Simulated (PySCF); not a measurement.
C3H9NSi2, SMILES CC1=C[SiH2]N[SiH2]1. Heavy atoms are numbered as in [CH3:1][C:2]1=[CH:3][SiH2:4][NH:5][SiH2:6]1. Hydrogens are named by the atom that carries them.

Coordinates come from a B3LYP-D3(BJ)/def2-SVP optimisation. The structure was generated by enumeration, and PubChem lists no compound with its InChIKey, so it may never have been made.

All values below come from PBE/def2-TZVP in PySCF.

ESP charges are fitted to the potential on shells at 1.4 to 2.0 van der Waals radii. Atomic charges (e), one atom of each kind:

```tsv
atom	meta-Löwdin	Mulliken	Löwdin	ESP fit	IAO
C1 (CH3)	-0.35	-0.37	-0.29	-0.62	?
C2	-0.16	-0.01	-0.27	0.25	-0.22
C3 (CH)	-0.36	-0.23	-0.25	-0.39	-0.43
Si4 (SiH2)	0.68	0.31	0.20	0.40	0.85
N5 (NH)	-0.77	-0.47	-0.18	-0.71	?
Si6 (SiH2)	0.67	0.28	0.23	0.36	0.84
H on C1	0.12	0.12	0.13	0.17	?
H on C3	0.12	0.10	0.13	0.17	0.15
H on Si4	-0.11	-0.04	-0.04	-0.09	-0.14
H on N5	0.24	0.21	0.17	0.38	?
H on Si6	-0.11	-0.05	-0.03	-0.09	?
```

Q: Fill in the missing entries. (Estimate from the structure and the level; the computed values follow.)

A: 
- C1 (CH3), IAO: -0.43
- N5 (NH), IAO: -0.92
- H on C1, IAO: 0.15
- H on N5, IAO: 0.27
- H on Si6, IAO: -0.14

Computed Mayer and Wiberg (Löwdin basis) orders of the bonds:
| bond | Mayer | Wiberg |
|---|---|---|
| C1–C2 | 0.93 | 1.29 |
| C2–C3 | 1.85 | 1.95 |
| C3–Si4 | 1.02 | 1.10 |
| Si4–N5 | 1.12 | 1.38 |
| C2–Si6 | 1.01 | 1.00 |
| N5–Si6 | 1.15 | 1.39 |
